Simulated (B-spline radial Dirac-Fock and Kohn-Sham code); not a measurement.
# What relativity does to the binding energies of No⁴⁸⁺

System: nobelium as No⁴⁸⁺, configuration 1s2 2s2 2p6 3s2 3p6 3d10 4s2 4p6 4d10 4f8.

Both columns are ΔSCF binding energies of the configuration average from a radial B-spline solver: non-relativistic Hartree-Fock with a point nucleus, and Dirac-Fock with a finite nucleus and the Coulomb interaction alone, averaged over the two j levels with weights 2j+1.

```csv
shell,Hartree-Fock (eV),Dirac-Fock (eV),shift (eV),shift (%)
1s,127243.2,152433.4,+25190.19,+19.80
2s,24406.3,31536.4,+7130.06,+29.21
2p,23731.7,26243.3,+2511.65,+10.58
3s,7908.6,9819.4,+1910.80,+24.16
3p,7576.4,8338.3,+761.92,+10.06
3d,6966.1,6970.2,+4.11,+0.06
4s,3446.3,4056.0,+609.71,+17.69
4p,3285.4,3538.4,+252.97,+7.70
4d,2989.5,3011.2,+21.68,+0.73
4f,2606.8,2573.6,-33.16,-1.27
```

Relativity binds 1s, 2s, 2p, 3s, 3p, 3d, 4s, 4p, 4d more strongly, among those listed most of all 2s in relative terms, and 4f more weakly, because the contracted s and p shells screen the nucleus better.

Values without a named source are computed, but for edge energies of neutral atoms, which are taken from tables.
